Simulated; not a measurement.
Species: Si29H35-SH (charge 0, multiplicity 1).

Method: PBE-D3(BJ)/def2-SVP. No frequencies were computed at this level.

Input:
```yaml
crystal:
  periodic: [false, false, false]
  atoms:
    - { symbol: S, position_ang: [-3.799439, -3.863543, 1.166003] }
    - { symbol: Si, position_ang: [-2.579887, -2.586129, -0.153392] }
    - { symbol: Si, position_ang: [-4.024017, -1.438045, -1.611664] }
    - { symbol: Si, position_ang: [-2.626847, -0.000949, -2.80227] }
    - { symbol: Si, position_ang: [-1.348669, -1.41904, -4.143904] }
    - { symbol: Si, position_ang: [0.037475, -2.684, -2.757635] }
    - { symbol: Si, position_ang: [-1.3854, -4.061901, -1.5275] }
    - { symbol: Si, position_ang: [1.480999, -1.344895, -1.426054] }
    - { symbol: Si, position_ang: [2.823196, 0.114148, -2.744831] }
    - { symbol: Si, position_ang: [4.17277, 1.540322, -1.478239] }
    - { symbol: Si, position_ang: [2.809708, 2.795329, -0.056768] }
    - { symbol: Si, position_ang: [1.544277, 4.155588, -1.471736] }
    - { symbol: Si, position_ang: [0.139029, 2.797759, -2.752053] }
    - { symbol: Si, position_ang: [1.584901, 1.556513, -4.10216] }
    - { symbol: Si, position_ang: [-1.318415, 1.445806, -1.441891] }
    - { symbol: Si, position_ang: [-2.678973, 2.752575, 0.009687] }
    - { symbol: Si, position_ang: [-1.449167, 4.120307, 1.448759] }
    - { symbol: Si, position_ang: [0.000319, 2.785141, 2.703169] }
    - { symbol: Si, position_ang: [-1.426806, 1.541527, 4.072402] }
    - { symbol: Si, position_ang: [-2.663182, 0.098425, 2.717292] }
    - { symbol: Si, position_ang: [-4.034982, 1.471483, 1.415841] }
    - { symbol: Si, position_ang: [-1.273213, -1.309757, 1.385409] }
    - { symbol: Si, position_ang: [0.12195, -2.71186, 2.717892] }
    - { symbol: Si, position_ang: [1.524129, -1.430115, 4.078477] }
    - { symbol: Si, position_ang: [2.785677, -0.005184, 2.723034] }
    - { symbol: Si, position_ang: [4.148449, -1.426562, 1.468179] }
    - { symbol: Si, position_ang: [2.801185, -2.682957, 0.032894] }
    - { symbol: Si, position_ang: [1.556827, -4.056825, 1.455446] }
    - { symbol: Si, position_ang: [1.470072, 1.457051, 1.381558] }
    - { symbol: Si, position_ang: [0.094251, 0.069214, -0.040173] }
    - { symbol: H, position_ang: [-4.584832, -2.88613, 1.590703] }
    - { symbol: H, position_ang: [-4.697747, -2.379089, -2.524702] }
    - { symbol: H, position_ang: [-5.160237, -0.790323, -0.947791] }
    - { symbol: H, position_ang: [-3.467664, 0.873006, -3.643676] }
    - { symbol: H, position_ang: [-2.239969, -2.306697, -4.90913] }
    - { symbol: H, position_ang: [-0.62842, -0.713332, -5.205089] }
    - { symbol: H, position_ang: [0.919431, -3.526558, -3.588436] }
    - { symbol: H, position_ang: [-2.282694, -4.797295, -2.434643] }
    - { symbol: H, position_ang: [-0.686731, -5.138069, -0.824166] }
    - { symbol: H, position_ang: [3.675969, -0.747027, -3.589324] }
    - { symbol: H, position_ang: [5.266741, 0.859105, -0.782994] }
    - { symbol: H, position_ang: [4.900097, 2.451076, -2.379823] }
    - { symbol: H, position_ang: [3.647954, 3.638549, 0.820319] }
    - { symbol: H, position_ang: [0.837808, 5.227868, -0.767296] }
    - { symbol: H, position_ang: [2.441512, 4.910881, -2.363081] }
    - { symbol: H, position_ang: [-0.728419, 3.643283, -3.597801] }
    - { symbol: H, position_ang: [0.915558, 0.890084, -5.220877] }
    - { symbol: H, position_ang: [2.50392, 2.476855, -4.794988] }
    - { symbol: H, position_ang: [-3.534233, 3.589697, -0.856465] }
    - { symbol: H, position_ang: [-2.375205, 4.813341, 2.362623] }
    - { symbol: H, position_ang: [-0.790228, 5.23922, 0.772694] }
    - { symbol: H, position_ang: [0.855499, 3.643142, 3.548924] }
    - { symbol: H, position_ang: [-2.360176, 2.448045, 4.763652] }
    - { symbol: H, position_ang: [-0.758961, 0.871542, 5.189825] }
    - { symbol: H, position_ang: [-3.49804, -0.796826, 3.544821] }
    - { symbol: H, position_ang: [-5.079798, 0.729927, 0.703435] }
    - { symbol: H, position_ang: [-4.824998, 2.34875, 2.295603] }
    - { symbol: H, position_ang: [-0.771625, -3.54409, 3.543501] }
    - { symbol: H, position_ang: [0.820629, -0.73624, 5.159376] }
    - { symbol: H, position_ang: [2.42505, -2.329852, 4.818256] }
    - { symbol: H, position_ang: [3.62528, 0.861827, 3.575578] }
    - { symbol: H, position_ang: [4.870348, -2.334214, 2.376936] }
    - { symbol: H, position_ang: [5.244852, -0.733182, 0.789194] }
    - { symbol: H, position_ang: [3.654379, -3.517391, -0.838179] }
    - { symbol: H, position_ang: [0.899846, -5.172274, 0.772388] }
    - { symbol: H, position_ang: [2.478885, -4.747035, 2.375361] }
basis:
  gaussian: { orbitals: def2-svp }
hamiltonian:
  xc: pbe
  dispersion: d3bj
relax:
  max_steps: 150
  f_tol: 0.02
scf:
  lower_state_search: light
```

Output:

```
[...]
7977 factors; their error is unknown
mean field evaluation 1: about -239677.9053 eV, gradient 4.2e1 eV
mean field evaluation 2: about -239673.1665 eV, gradient 6.1e1 eV
mean field evaluation 4: about -239685.5654 eV, gradient 5.4e0 eV
mean field evaluation 8: about -239685.6848 eV, gradient 6.7e-1 eV
mean field evaluation 16: about -239684.7854 eV, gradient 4.0e-3 eV
mean field -239684.78538138 eV, -8808.2533985832 hartree, gradient 5.5e-5 eV, S^2 0.000000; 0 other end points of the search recorded, 0 dependent functions left out
reference -239684.78547923 eV, -8808.2534021789 hartree; 229, 229 occupied and 491, 491 virtual orbitals, 7977 factors
relax step   1: F+E_penalty+E_count = -239690.11436600 eV  Δ(F+E_penalty+E_count) = +0.000e0 eV  max|allowed force component| = 9.270e-1 eV/Å  Δτ_max = 0.0000 Å  (38 SCF iters, accepted)
these checks for a lower state are left out or cut short: starts, cluster_reference, orbital_swaps, neighbouring_geometries, increment
7977 factors; their error is unknown
mean field -239685.53729142 eV, -8808.2810307673 hartree, gradient 2.0e-5 eV, S^2 0.000000; 0 other end points of the search recorded, 0 dependent functions left out
reference -239685.53738890 eV, -8808.2810343498 hartree; 229, 229 occupied and 491, 491 virtual orbitals, 7977 factors
relax step   2: F+E_penalty+E_count = -239690.93419343 eV  Δ(F+E_penalty+E_count) = -8.198e-1 eV  max|allowed force component| = 3.929e-1 eV/Å  Δτ_max = 0.1923 Å  (35 SCF iters, accepted)
these checks for a lower state are left out or cut short: starts, cluster_reference, orbital_swaps, neighbouring_geometries, increment
7977 factors; their error is unknown
mean field evaluation 32: about -239686.5264 eV, gradient 1.0e1 eV
mean field -239685.74155172 eV, -8808.2885371950 hartree, gradient 1.7e-5 eV, S^2 0.000000; 0 other end points of the search recorded, 0 dependent functions left out
reference -239685.74164967 eV, -8808.2885407946 hartree; 229, 229 occupied and 491, 491 virtual orbitals, 7977 factors
relax step   3: F+E_penalty+E_count = -239691.12746588 eV  Δ(F+E_penalty+E_count) = -1.933e-1 eV  max|allowed force component| = 1.857e-1 eV/Å  Δτ_max = 0.0914 Å  (35 SCF iters, accepted)
these checks for a lower state are left out or cut short: starts, cluster_reference, orbital_swaps, neighbouring_geometries, increment
7977 factors; their error is unknown
mean field -239685.74967822 eV, -8808.2888358382 hartree, gradient 1.1e-5 eV, S^2 0.000000; 0 other end points of the search recorded, 0 dependent functions left out
reference -239685.74977611 eV, -8808.2888394356 hartree; 229, 229 occupied and 491, 491 virtual orbitals, 7977 factors
relax step   4: F+E_penalty+E_count = -239691.13763835 eV  Δ(F+E_penalty+E_count) = -1.017e-2 eV  max|allowed force component| = 8.827e-2 eV/Å  Δτ_max = 0.0354 Å  (36 SCF iters, accepted)
these checks for a lower state are left out or cut short: starts, cluster_reference, orbital_swaps, neighbouring_geometries, increment
7977 factors; their error is unknown
mean field -239685.75552303 eV, -8808.2890506312 hartree, gradient 1.1e-5 eV, S^2 0.000000; 0 other end points of the search recorded, 0 dependent functions left out
reference -239685.75562092 eV, -8808.2890542284 hartree; 229, 229 occupied and 491, 491 virtual orbitals, 7977 factors
relax step   5: F+E_penalty+E_count = -239691.14074331 eV  Δ(F+E_penalty+E_count) = -3.105e-3 eV  max|allowed force component| = 9.963e-3 eV/Å  Δτ_max = 0.0431 Å  (36 SCF iters, accepted)
these checks for a lower state are left out or cut short: starts, cluster_reference, orbital_swaps, neighbouring_geometries, increment
7977 factors; their error is unknown
mean field -239685.75581796 eV, -8808.2890614698 hartree, gradient 1.2e-5 eV, S^2 0.000000; 0 other end points of the search recorded, 0 dependent functions left out
reference -239685.75591583 eV, -8808.2890650661 hartree; 229, 229 occupied and 491, 491 virtual orbitals, 7977 factors
relax step   6: F+E_penalty+E_count = -239691.14117095 eV  Δ(F+E_penalty+E_count) = -4.276e-4 eV  max|allowed force component| = 1.243e-2 eV/Å  Δτ_max = 0.0315 Å  (36 SCF iters, accepted)
these checks for a lower state are left out or cut short: starts, cluster_reference, orbital_swaps, neighbouring_geometries, increment
7977 factors; their error is unknown
mean field evaluation 64: about -239685.7562 eV, gradient 1.2e-3 eV
mean field -239685.75616259 eV, -8808.2890741345 hartree, gradient 1.3e-5 eV, S^2 0.000000; 0 other end points of the search recorded, 0 dependent functions left out
reference -239685.75626042 eV, -8808.2890777298 hartree; 229, 229 occupied and 491, 491 virtual orbitals, 7977 factors
relax step   7: F+E_penalty+E_count = -239691.14138929 eV  Δ(F+E_penalty+E_count) = -2.183e-4 eV  max|allowed force component| = 9.077e-3 eV/Å  Δτ_max = 0.0392 Å  (36 SCF iters, accepted)
these checks for a lower state are left out or cut short: starts, cluster_reference, orbital_swaps, neighbouring_geometries, increment
7977 factors; their error is unknown
mean field -239685.75639430 eV, -8808.2890826499 hartree, gradient 1.1e-5 eV, S^2 0.000000; 0 other end points of the search recorded, 0 dependent functions left out
reference -239685.75649211 eV, -8808.2890862441 hartree; 229, 229 occupied and 491, 491 virtual orbitals, 7977 factors
relax step   8: F+E_penalty+E_count = -239691.14151670 eV  Δ(F+E_penalty+E_count) = -1.274e-4 eV  max|allowed force component| = 3.110e-2 eV/Å  Δτ_max = 0.0469 Å  (36 SCF iters, accepted)
these checks for a lower state are left out or cut short: starts, cluster_reference, orbital_swaps, neighbouring_geometries, increment
7977 factors; their error is unknown
mean field -239685.75600868 eV, -8808.2890684784 hartree, gradient 1.1e-5 eV, S^2 0.000000; 0 other end points of the search recorded, 0 dependent functions left out
reference -239685.75610648 eV, -8808.2890720727 hartree; 229, 229 occupied and 491, 491 virtual orbitals, 7977 factors
relax step   9: F+E_penalty+E_count = -239691.14158797 eV  Δ(F+E_penalty+E_count) = -7.127e-5 eV  max|allowed force component| = 1.647e-2 eV/Å  Δτ_max = 0.0079 Å  (29 SCF iters, accepted)
7977 factors; their error is unknown
mean field evaluation 96: about -239685.7560 eV, gradient 1.8e-2 eV
mean field -239685.75600868 eV, -8808.2890684785 hartree, gradient 1.1e-5 eV, S^2 0.000000; 1 other end points of the search recorded, 0 dependent functions left out
reference -239685.75610649 eV, -8808.2890720727 hartree; 229, 229 occupied and 491, 491 virtual orbitals, 7977 factors
Total energy: -239691.14168577 eV, -8808.4869884610 hartree
Atom 0 at    -3.806193    -3.979790     1.200165 Å, force    -0.013215     0.011813     0.014603 eV/Å
Atom 1 at    -2.626977    -2.654519    -0.072785 Å, force     0.001766     0.005475    -0.000069 eV/Å
Atom 2 at    -3.984467    -1.426513    -1.560260 Å, force     0.000981    -0.003766    -0.002230 eV/Å
Atom 3 at    -2.614601     0.056193    -2.789334 Å, force    -0.000064     0.000279     0.001131 eV/Å
Atom 4 at    -1.346188    -1.413664    -4.131026 Å, force    -0.002793    -0.002233     0.001668 eV/Å
Atom 5 at     0.100745    -2.662981    -2.747349 Å, force    -0.000057     0.002164     0.000939 eV/Å
Atom 6 at    -1.374996    -4.034589    -1.514198 Å, force    -0.003018    -0.000095    -0.002309 eV/Å
Atom 7 at     1.452380    -1.294202    -1.381261 Å, force     0.000377     0.000491    -0.000482 eV/Å
Atom 8 at     2.815890     0.073425    -2.735282 Å, force     0.000032     0.000679     0.000864 eV/Å
Atom 9 at     4.164883     1.538254    -1.467440 Å, force    -0.001484     0.001587    -0.001421 eV/Å
Atom 10 at     2.798815     2.787057    -0.002274 Å, force    -0.000668    -0.000874     0.000505 eV/Å
Atom 11 at     1.549503     4.150650    -1.468545 Å, force     0.001744    -0.001679    -0.001146 eV/Å
Atom 12 at     0.095872     2.794850    -2.741711 Å, force     0.000386    -0.000785     0.000534 eV/Å
Atom 13 at     1.574609     1.549918    -4.095927 Å, force     0.001238     0.001658     0.001804 eV/Å
Atom 14 at    -1.273805     1.416705    -1.404761 Å, force    -0.000235     0.000271    -0.000756 eV/Å
Atom 15 at    -2.663198     2.758935    -0.051795 Å, force     0.000040     0.000751     0.000715 eV/Å
Atom 16 at    -1.436393     4.123363     1.432350 Å, force    -0.001638    -0.002485     0.001600 eV/Å
Atom 17 at     0.031228     2.768810     2.690296 Å, force    -0.000986     0.000063     0.000094 eV/Å
Atom 18 at    -1.442305     1.503378     4.033349 Å, force    -0.002804     0.001177    -0.002275 eV/Å
Atom 19 at    -2.663999     0.031178     2.651998 Å, force     0.000228     0.000626    -0.001045 eV/Å
Atom 20 at    -4.028651     1.489649     1.395358 Å, force     0.001703     0.001915     0.001576 eV/Å
Atom 21 at    -1.270882    -1.302478     1.297206 Å, force     0.000651     0.000216    -0.001497 eV/Å
Atom 22 at     0.048594    -2.691643     2.668320 Å, force     0.000362     0.001493     0.000149 eV/Å
Atom 23 at     1.492623    -1.436952     4.050668 Å, force     0.001296    -0.001740    -0.001480 eV/Å
Atom 24 at     2.758063     0.047690     2.720135 Å, force    -0.000778    -0.000965    -0.000292 eV/Å
Atom 25 at     4.144329    -1.401466     1.476553 Å, force    -0.001911    -0.000825     0.002002 eV/Å
Atom 26 at     2.806347    -2.654337    -0.009678 Å, force    -0.000222     0.000138     0.000807 eV/Å
Atom 27 at     1.546399    -4.033218     1.434044 Å, force     0.000826     0.001873     0.001791 eV/Å
Atom 28 at     1.424197     1.422958     1.343537 Å, force     0.000408     0.000353    -0.000708 eV/Å
Atom 29 at     0.087334     0.070686    -0.038879 Å, force     0.000501     0.000583     0.001112 eV/Å
Atom 30 at    -4.450423    -2.960902     1.843110 Å, force     0.013865    -0.016466    -0.014796 eV/Å
Atom 31 at    -4.581817    -2.413497    -2.534635 Å, force    -0.001558     0.000293     0.000581 eV/Å
Atom 32 at    -5.113815    -0.730659    -0.851589 Å, force     0.001910     0.000437     0.001065 eV/Å
Atom 33 at    -3.465576     0.945291    -3.667354 Å, force    -0.000784     0.000109    -0.000390 eV/Å
Atom 34 at    -2.312184    -2.385983    -4.766473 Å, force     0.000569    -0.000423    -0.000906 eV/Å
Atom 35 at    -0.609287    -0.704697    -5.233420 Å, force    -0.000450     0.001210     0.000567 eV/Å
Atom 36 at     0.994393    -3.534154    -3.600399 Å, force    -0.000017    -0.000708    -0.000125 eV/Å
Atom 37 at    -2.343185    -4.659169    -2.490073 Å, force     0.000070    -0.000460     0.000250 eV/Å
Atom 38 at    -0.672624    -5.139035    -0.775098 Å, force     0.000886    -0.000462     0.000260 eV/Å
Atom 39 at     3.691111    -0.804754    -3.600021 Å, force     0.000377    -0.000276    -0.000339 eV/Å
Atom 40 at     5.277521     0.824267    -0.750865 Å, force    -0.000081    -0.000776     0.000355 eV/Å
Atom 41 at     4.789214     2.516613    -2.434833 Å, force     0.000840     0.000101     0.000237 eV/Å
Atom 42 at     3.661869     3.651790     0.887855 Å, force     0.000491     0.000486    -0.000142 eV/Å
Atom 43 at     0.826408     5.256373    -0.750146 Å, force    -0.000392    -0.000062     0.000215 eV/Å
Atom 44 at     2.525365     4.784294    -2.432317 Å, force    -0.000014     0.000484     0.000153 eV/Å
Atom 45 at    -0.782678     3.664917    -3.611251 Å, force    -0.000225     0.000244    -0.000394 eV/Å
Atom 46 at     0.869042     0.845795    -5.221859 Å, force    -0.000420    -0.000911    -0.000169 eV/Å
Atom 47 at     2.555709     2.526057    -4.702000 Å, force    -0.000129    -0.000073    -0.000915 eV/Å
Atom 48 at    -3.528374     3.620210    -0.943241 Å, force     0.000175     0.000297    -0.000910 eV/Å
Atom 49 at    -2.422855     4.731409     2.401798 Å, force    -0.000198     0.001057    -0.000367 eV/Å
Atom 50 at    -0.727862     5.247248     0.728045 Å, force     0.001155    -0.000285    -0.000389 eV/Å
Atom 51 at     0.897257     3.638590     3.572716 Å, force     0.000606     0.000105     0.000230 eV/Å
Atom 52 at    -2.431369     2.469286     4.642769 Å, force     0.000130    -0.000034     0.001062 eV/Å
Atom 53 at    -0.738105     0.792276     5.155431 Å, force     0.000439    -0.000733    -0.000613 eV/Å
Atom 54 at    -3.528009    -0.875757     3.500854 Å, force    -0.000670    -0.001330     0.000368 eV/Å
Atom 55 at    -5.127732     0.765326     0.667594 Å, force     0.000008     0.000512     0.000151 eV/Å
Atom 56 at    -4.672863     2.451370     2.366293 Å, force     0.000332    -0.000105    -0.000570 eV/Å
Atom 57 at    -0.859526    -3.554673     3.510638 Å, force    -0.000241    -0.000287     0.000186 eV/Å
Atom 58 at     0.762612    -0.731633     5.160382 Å, force    -0.000438     0.000033    -0.000031 eV/Å
Atom 59 at     2.468559    -2.403357     4.680387 Å, force     0.000064     0.000191     0.000841 eV/Å
Atom 60 at     3.607356     0.928970     3.607500 Å, force     0.000211     0.000442     0.000162 eV/Å
Atom 61 at     4.762797    -2.375784     2.451568 Å, force     0.000663    -0.000090    -0.000287 eV/Å
Atom 62 at     5.260413    -0.675206     0.777797 Å, force    -0.000012     0.000572    -0.000554 eV/Å
Atom 63 at     3.685272    -3.508763    -0.894392 Å, force     0.000468    -0.000402    -0.000109 eV/Å
Atom 64 at     0.860052    -5.154430     0.704405 Å, force    -0.000632     0.000288    -0.000314 eV/Å
Atom 65 at     2.514175    -4.644975     2.419849 Å, force     0.000334    -0.001140    -0.000546 eV/Å
Dipole moment:     0.032329     0.173663    -0.011938 e Å
```

Cost: roughly 60 core-minutes.
